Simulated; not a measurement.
Two members of one family ((NaH)n), computed with an electronic-structure code in the gas phase. The two geometries come from different levels. A dash marks a value that wasn't run or was left out as unsound. The structures are stationary points that may keep the symmetry of their start.

First: (NaH)2 ring (singlet, charge 0, PBE0-D4/def2-TZVP geometry).

| atom | x (Å) | y (Å) | z (Å) |
| --- | --- | --- | --- |
| Na1 | -1.297 | 0.355 | 0.400 |
| H2 | -0.302 | -1.495 | 0.347 |
| Na3 | 1.297 | -0.355 | -0.401 |
| H4 | 0.302 | 1.495 | -0.346 |

```json
{"level": "PBE-D4/def2-SVP", "HOMO (eV)": "-3.93", "LUMO (eV)": "-1.24", "gap (eV)": "2.69", "vertical IE (eV)": "–", "vertical triplet (eV)": "–"}
{"level": "PBE-D4/def2-TZVP", "HOMO (eV)": "-3.99", "LUMO (eV)": "-1.29", "gap (eV)": "2.71", "vertical IE (eV)": "6.98", "vertical triplet (eV)": "2.92"}
{"level": "r2SCAN-D4/def2-TZVP", "HOMO (eV)": "-4.14", "LUMO (eV)": "-0.57", "gap (eV)": "3.57", "vertical IE (eV)": "6.93", "vertical triplet (eV)": "3.13"}
{"level": "PBE0-D4/def2-SVP", "HOMO (eV)": "-4.96", "LUMO (eV)": "-0.69", "gap (eV)": "4.26", "vertical IE (eV)": "–", "vertical triplet (eV)": "–"}
{"level": "PBE0-D4/def2-TZVP", "HOMO (eV)": "-5.02", "LUMO (eV)": "-0.74", "gap (eV)": "4.28", "vertical IE (eV)": "7.10", "vertical triplet (eV)": "3.21"}
```

Second: (NaH)4 ring (singlet, charge 0, PBE-D4/def2-SVP geometry).

```xyz
8

Na    1.1385   -1.4801    1.7683
H    -0.3082   -2.5796    0.8436
Na   -1.5482   -1.9492   -0.6461
H    -2.0283   -0.3535   -1.8228
Na   -1.1385    1.4801   -1.7683
H     0.3082    2.5796   -0.8436
Na    1.5482    1.9492    0.6461
H     2.0283    0.3535    1.8228
```

Question: Estimate the same table for the second.

Answer: 
```tsv
level	HOMO (eV)	LUMO (eV)	gap (eV)	vertical IE (eV)	vertical triplet (eV)
PBE-D4/def2-SVP	-4.45	-0.67	3.78	–	–
PBE-D4/def2-TZVP	-4.50	-0.75	3.76	6.73	3.74
r2SCAN-D4/def2-TZVP	-4.67	-0.16	4.51	6.80	3.95
PBE0-D4/def2-SVP	-5.52	-0.12	5.40	–	–
PBE0-D4/def2-TZVP	-5.57	-0.20	5.37	7.16	4.28
```

Wall-clock times: PBE-D4/def2-SVP single point (2 runs, 4 to 8 atoms), 0.6 to 1.5 s each; PBE0-D4/def2-SVP single point (2 runs, 4 to 8 atoms), 0.66 to 2.1 s each; PBE-D4/def2-TZVP single point (6 runs, 4 to 8 atoms), 0.86 to 16 s each; PBE0-D4/def2-TZVP single point (6 runs, 4 to 8 atoms), 1 to 35 s each; r2SCAN-D4/def2-TZVP single point (6 runs, 4 to 8 atoms), 1.8 to 14 s each; PBE0-D4/def2-TZVP relaxation (4 atoms), 5.5 s; PBE-D4/def2-SVP relaxation (8 atoms), 24 s. They ran on 4 threads of Intel Xeon at 2.5 GHz. The times give a sense of scale, and aren't a controlled comparison. The hosts were shared, so the times are rough. The program was a development build.
